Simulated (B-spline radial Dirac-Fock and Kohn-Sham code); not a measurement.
**At⁵¹⁺: scattering cross sections and density moments**

System: At⁵¹⁺ in the configuration [Ar] 3d10 4s2 4p4.

Input file task.json (cfg lists n, l and occupation; rrms is the nuclear radius in fm):

```json
{"items": [{
  "Z": 85,
  "q": 51,
  "cfg": [[1, 0, 2], [2, 0, 2], [2, 1, 6], [3, 0, 2], [3, 1, 6], [3, 2, 10], [4, 0, 2], [4, 1, 4]],
  "A": 210,
  "rrms": 5.5391,
  "do": ["scatter"],
  "s": [0.0, 0.05, 0.07, 0.09, 0.11, 0.14, 0.17, 0.22, 0.27, 0.34, 0.43, 0.54, 0.68, 0.86, 1.09, 1.37, 1.73, 2.18, 2.75, 3.46, 4.36, 5.5, 6.93],
  "pz": [0, 0.1, 0.2, 0.3, 0.4, 0.5, 0.6, 0.8, 1.0, 1.2, 1.4, 1.6, 1.8, 2.0, 2.5, 3.0, 4.0, 5.0, 7.0, 10.0, 15.0, 20.0, 30.0, 40.0, 60.0, 100.0],
  "hv_scatter": [1000, 2000, 17479.3, 30000, 50000, 100000, 200000, 500000]
}]}
```

Launch: `python xray_run.py task.json out`

Calculated with an atomic code on a B-spline grid, using relativistic Hartree-Fock (Dirac-Fock) wave functions, averaged over the configuration.

```
Sum of ⟨r⟩                          : 5.300 bohr
Sum of ⟨r²⟩                         : 1.294 bohr²
Sum of ⟨1/r⟩                        : 584.16 per bohr
Langevin diamagnetic susceptibility : -1.02 × 10⁻⁶ cm³/mol
Lamb shielding (α²/3)Σ⟨1/r⟩         : 10370 ppm
```

Coherent scattering is the Thomson cross section weighted by f₀², without anomalous dispersion; incoherent scattering is Klein-Nishina weighted by S. The Lamb formula is the non-relativistic shielding expression. Electron correlation is left out. A dash stands where the photon energy is too low for the impulse approximation behind that column.

| hν (keV) | coherent (b) | incoherent (b) | incoherent per electron (b) |
| --- | --- | --- | --- |
| 1 | 767.6 | – | – |
| 2 | 763.5 | – | – |
| 17.4793 | 499.4 | 3.637 | 0.107 |
| 30 | 312.6 | 6.273 | 0.184 |
| 50 | 166.4 | 8.870 | 0.261 |
| 100 | 59.81 | 11.40 | 0.335 |
| 200 | 18.56 | 11.56 | 0.340 |
| 500 | 3.531 | 9.265 | 0.272 |

Incoherent scattering overtakes coherent scattering between 200 and 500 keV.
